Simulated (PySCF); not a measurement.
Ionising CaAt

UHF-SCS-MP2; PySCF, scalar-relativistic core potentials, basis sets Ca def2-SVP, At def2-SVP with ECP60. Neutral (UHF): doublet (σ ↑), Re = 3.004 Å, ωe = 202 cm⁻¹, De = 2.44 eV.

CaAt⁺ (RHF): singlet (closed shell), Re = 2.855 Å, ωe = 251 cm⁻¹. The energies at the minima are -938.30103 hartree for CaAt and -938.08466 for CaAt⁺.

Problem. Work out the adiabatic ionisation energy, without and with harmonic zero-point energies (1 hartree = 27.2114 eV, 1 eV = 8065.5 cm⁻¹), and the change of the bond length.

Solution. At SCS-MP2: 0.21637 hartree = 5.888 eV between the minima; the zero-point term (251.0 − 202.0)/2 cm⁻¹ = +0.003 eV makes it 5.891 eV. Re changes by -14.9 pm against the neutral. The electron leaves a σ orbital, and the shorter bond of the ion fits an antibonding orbital, or a change in how ionic the bond is.

Correlated steps freeze 9 core orbitals. Correlated levels converge slowly with the basis: in double zeta they bind strong bonds too weakly, by up to about 1 eV, and carry superposition errors of some tenths. These are scalar-relativistic numbers at best; spin–orbit coupling would shift them, the dissociation energy most. States were picked by a PBE0 search and need not be the measured ground states.

Neutral and ion stand on different kinds of reference determinant, which adds to the error of the difference.
